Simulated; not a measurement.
Reaction (redistribution): `[CH3][GeH2]/[N]=C\O` + `BO[SiH3]` → `B[O][GeH2][CH3]` + `O/C=N/[SiH3]`

Program: an electronic-structure code. Geometries: PBE0-D4/def2-TZVP. ΔE: electronic, gas phase. CBS: MP2 limit from def2 TZ/QZ plus the TZ coupled-cluster correction, frozen cores. Double bonds are as drawn, so ΔE can hold a change between cis and trans. DFT in def2-TZVPP. For Ge outer-core shells are correlated without core-valence functions, which leaves a few kJ/mol of doubt a bond. Scalar relativity is left out up to krypton. Each species was taken in one conformer, which may not be the lowest.

```
          level  ΔE (kJ/mol)
        ωB97X-V         -2.3
        ωB97M-V         -2.4
CCSD/def2-TZVPP          1.4
  MP2/CBS(def2)          3.7
```

Task: What does CCSD(T)/CBS give? (An estimate is asked.)

Result: the program gave: +3.3 kJ/mol. The listed levels differ from it by -5.6, -5.7, -1.9, 0.4 kJ/mol.

Largest T1 diagnostic among the species: 0.014.

CCSD(T)/CBS has its own doubt, a few kJ/mol and more with outer-core shells, so smaller differences from it don't rank the levels.

Wall times of runs on species here (8 to 12 atoms): PBE0-D4/def2-TZVPP single point (4 runs), 1 to 3.9 s each; CCSD(T)/def2-TZVPP single point (4 runs), 11 s to 6.6 min each. They ran on 2 to 4 threads of Arm Neoverse V1 or Arm Neoverse V2. The hosts were shared, so the times are rough. The program was a development build.
